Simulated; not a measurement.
C3H10Si2 can be A, `C[SiH]1C[SiH2]C1`, or B, `C=C[SiH2][SiH2]C`.

Computed with an electronic-structure code on PBE0-D4/def2-TZVP structures; ΔE is electronic, products minus reactants. CCSD(T)/CBS adds triple-zeta CCSD(T) − MP2 to the extrapolated MP2 energy (def2 sets, frozen cores). Functionals use def2-TZVPP. B3LYP here is the variant with VWN-RPA as its local correlation; programs differ in this. One conformer a species, not always the lowest.

A:

Z-matrix (Å, degrees):
```
Si
C 1 1.895
Si 1 2.602 2 46.5
C 1 1.868 2 116.7 3 -135.3
C 1 1.895 2 91.2 3 -14.3
H 1 1.491 2 110.5 3 98.1
H 2 1.089 1 118.7 3 -120.9
H 2 1.094 1 111.5 3 111.7
H 3 1.490 1 139.4 2 -80.0
H 3 1.489 1 112.1 2 100.0
H 4 1.093 1 110.8 2 173.1
H 4 1.093 1 110.8 2 -66.9
H 4 1.093 1 110.8 2 53.1
H 5 1.094 1 111.5 2 -97.3
H 5 1.089 1 118.7 2 135.3
```

B:

```xyz
15

C     2.733    0.567   -0.669
C     1.423    0.784   -0.746
Si    0.180   -0.530   -1.195
Si   -1.178   -1.038    0.648
C    -1.996    0.507    1.335
H     3.166   -0.403   -0.895
H     3.433    1.348   -0.381
H     1.056    1.782   -0.507
H    -0.684   -0.046   -2.311
H     0.914   -1.742   -1.657
H    -2.217   -2.029    0.243
H    -0.337   -1.678    1.701
H    -2.622    0.264    2.196
H    -2.626    0.982    0.580
H    -1.244    1.231    1.657
```

(1) Which isomer does CCSD(T)/CBS put lower? Give the gap. (An estimate is asked.)

(2) Give E(B) − E(A) in kcal/mol with B3LYP-D4, CCSD/def2-TZVPP, PBE0-D4, MP2/def2-TZVPP, B3LYP, B2PLYP, CCSD(T)/def2-TZVPP. (An estimate is asked.)

Largest T1 diagnostic: 0.012.

## Answers

(1) The program gave: A, by 26.9 kcal/mol.

(2) Computed: B3LYP-D4 23.4, CCSD/def2-TZVPP 25.9, PBE0-D4 29.2, MP2/def2-TZVPP 30.8, B3LYP 22.0, B2PLYP 24.9, CCSD(T)/def2-TZVPP 26.0. None reverses the order clearly.

The D4 term adds +1.3 kcal/mol with B3LYP and +0.6 kcal/mol with PBE0; it sums over pairs of atoms, weighted by their polarisabilities, and B3LYP, whose exchange is more repulsive, gets the larger term. In def2-TZVPP, CCSD(T) changes the Hartree–Fock value by +5.7 kcal/mol (the triples alone add +0.1 kcal/mol) and MP2 changes it by +10.5 kcal/mol.

Wall times of runs on species here (15 atoms): PBE0-D4/def2-TZVPP single point (2 runs), 2.5 to 3.7 s each; B3LYP-D4/def2-TZVPP single point (2 runs), 4.5 to 6.5 s each; PBE0-D4/def2-TZVP relaxation (2 runs), 24 to 37 s each; CCSD(T)/def2-TZVPP single point (2 runs), 3.5 to 9.5 min each. They ran on 4 threads of AMD EPYC 7B13 or Intel Xeon 6975P-C. The hosts were shared, so the times are rough. The program was a development build.
